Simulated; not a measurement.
All-electron atom: the rubidium ion Rb3+ in [Ar] 3d10 4s2 4p4 (the NIST ground configuration). Method: Dirac Kohn-Sham, BLYP, spin-unpolarised, spherical densities, point nucleus; open shells fill j = l - 1/2 first; computed with a radial shooting solver on a logarithmic mesh with Libxc functionals.

Spin-orbit splittings of the eigenvalues, e(l+1/2) - e(l-1/2), with zeta = 2 splitting/(2l+1) and mean radii in bohr:

shell	occ.	splitting (eV)	zeta (eV)	<r> j=l-1/2	<r> j=l+1/2
2p	6	60.84	40.56	0.1522	0.1563
3p	6	9.155	6.103	0.5113	0.5218
3d	10	1.557	0.6230	0.5218	0.5256
4p	4	1.085	0.7234	1.557	1.585
4d	0	0.09947	0.03979	2.224	2.234

Timing: the run behind this took 0.17 s of wall time on one thread (processor not recorded).
